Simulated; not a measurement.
Results of a calculation; reference values are marked as such.
Exchange energies: the exact (Fock) value of the Kohn-Sham orbitals and density-functional approximations, as 100 (|E| - |E exact|)/|E exact|, negative where the magnitude is too small. Species: Ac+ [Rn] 7s2; Ac11+ [Xe] 4f14 5d10. Level of theory: non-relativistic Kohn-Sham, PBE, spin-polarised, spherical densities, point nucleus (a radial shooting solver on a logarithmic mesh with Libxc functionals). Every spin shell is full or empty, so the densities are truly spherical. Functionals are evaluated on that one density, not self-consistently.

functional            Ac+     Ac11+
exact (hartree)  -408.185  -404.269
LDA                 -3.67     -3.75
PBE                 -0.37     -0.42
revPBE              -0.30     -0.33
RPBE                -0.27     -0.30
PW91                +0.01     -0.05
OPTX                +1.97     +1.95
SOGGA               -1.77     -1.82
G96                 +0.43     +0.40
EV93                -0.58     -0.58
TPSS                -0.49     -0.52
revTPSS             -0.93     -0.96
SCAN                0.00     -0.01
MS2                 -0.71     -0.73
Tao-Mo              -0.87     -0.90
TASK                -1.80     -1.75

Cost: of two timed runs behind this, the shorter took 0.26 s of wall time and the longer 0.3 s, on one thread (processor not recorded).
